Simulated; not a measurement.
Reactions of F$_{3}$GeHSe (`[F][Ge]([F])([F])[SeH]`).

Isolated molecules relaxed with PBE0-D4/def2-TZVP; ΔE leaves out vibrations. CBS: MP2 limit from def2 TZ/QZ plus the TZ coupled-cluster correction, frozen cores. This one scheme is used for every species. Functionals use def2-TZVPP. def2 core potentials past Kr. For Ge, In, Se outer-core shells are correlated without core-valence functions, which leaves a few kJ/mol of doubt a bond. Scalar relativity is left out up to krypton. Each species was taken in one conformer, which may not be the lowest.

```csv
reaction,CCSD(T)/CBS(def2) (kJ/mol)
`[F][Ge]([F])([F])[SeH]` + `CO[SiH](C)O` → `C[O][Ge]([F])([F])[SeH]` + `C[SiH](O)F`,-32
`[F][Ge]([F])([F])[SeH]` + `O[SiH](O)F` → `O[Si](O)(F)[SeH]` + `[F][GeH]([F])[F]`,-4
`[F][Ge]([F])([F])[SeH]` + `[Cl][InH][Cl]` → `[Cl][In]([Cl])[SeH]` + `[F][GeH]([F])[F]`,-56
`[F][Ge]([F])([F])[SeH]` + `[Cl][GeH]([Cl])[Cl]` → `[Cl][Ge]([Cl])([Cl])[SeH]` + `[F][GeH]([F])[F]`,?
`[F][Ge]([F])([F])[SeH]` + `CCO` → `CC(O)[SeH]` + `[F][GeH]([F])[F]`,?
`[F][Ge]([F])([F])[SeH]` + `[CH3][AlH][SiH3]` → `[CH3][AlH][SiH2][SeH]` + `[F][GeH]([F])[F]`,-11
`[F][Ge]([F])([F])[SeH]` + H₂S → `[F][Ge]([F])([F])[SH]` + H₂Se,11
```

(1) Fill in the missing values. (Estimate.)

Largest T1 diagnostic: 0.013, for `[Cl][InH][Cl]`.

Answers

(1) The calculation gave: `[F][Ge]([F])([F])[SeH]` + `[Cl][GeH]([Cl])[Cl]` → `[Cl][Ge]([Cl])([Cl])[SeH]` + `[F][GeH]([F])[F]`: -5.2 kJ/mol; `[F][Ge]([F])([F])[SeH]` + `CCO` → `CC(O)[SeH]` + `[F][GeH]([F])[F]`: +95.4 kJ/mol.

Wall times of runs on species here (3 to 13 atoms): PBE0-D4/def2-TZVPP single point (18 runs), 0.25 to 13 s each on 2 to 4 threads, plus one NVIDIA H100 GPU for 2 of the runs; PBE0-D4/def2-TZVP vibrational analysis (15 runs), 2.9 s to 2.7 min each on 2 to 4 threads. They ran on various AMD EPYC and Arm Neoverse processors (where recorded). Some hosts and some GPUs were shared, and the program was a development build.
